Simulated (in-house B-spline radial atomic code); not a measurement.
Ionisation energies with and without relativity, with size and susceptibility from the Dirac run. Dirac energy differences include first-order Breit, QED and recoil terms. NIST's values go from ground level to ground level; the uncertainty of those that are theory runs from under 0.1 % in few-electron ions to several per cent in heavy many-electron ones. Computed with a radial B-spline atomic code at the basis-set limit: non-relativistic Hartree-Fock and Dirac-Hartree-Fock, averages of the configuration (point nuclei without relativity, finite nuclei with it).

```csv
ion,configuration,configuration after,ionisation non-relativistic (eV),ionisation Dirac Breit and QED (eV),tabulated value (eV),radius at density 0.001 (bohr),diamagnetic susceptibility (10⁻⁶ cm³/mol)
Ca3+,[Ne] 3s2 3p5,[Ne] 3s2 3p4,67.04,67.05,67.2732,2.806,-9.94
Sc3+,[Ne] 3s2 3p6,[Ne] 3s2 3p5,?,?,?,?,?
Cu3+,[Ar] 3d8,[Ar] 3d7,?,?,?,?,?
Te3+,[Kr] 4d10 5s2 5p1,[Kr] 4d10 5s2,35.81,36.04,37.4155,3.648,-26.229
I3+,[Kr] 4d10 5s2 5p2,[Kr] 4d10 5s2 5p1,38.47,38.73,40.357,3.682,-27.873
Yb3+,[Xe] 4f13,[Xe] 4f12,47.78,41.74,43.61,3.063,-25.371
Cf3+,[Rn] 5f9,[Rn] 5f8,46.51,37.42,37.7,3.367,-38.792
```

Question: Fill in the row of Sc3+.

Answer: ionisation non-relativistic (eV): 72.48; ionisation Dirac Breit and QED (eV): 72.49; tabulated value (eV): 73.4894; radius at density 0.001 (bohr): 2.722; diamagnetic susceptibility (10⁻⁶ cm³/mol): -9.9259.

Question: Fill in the row of Cu3+.

Answer: ionisation non-relativistic (eV): 57.49; ionisation Dirac Breit and QED (eV): 57.09; tabulated value (eV): 57.38; radius at density 0.001 (bohr): 2.582; diamagnetic susceptibility (10⁻⁶ cm³/mol): -9.9924.

Cost: 28 timed runs behind this needed 0.03 to 1.8 s of wall time each (median 0.42 s), on one thread (processor not recorded).
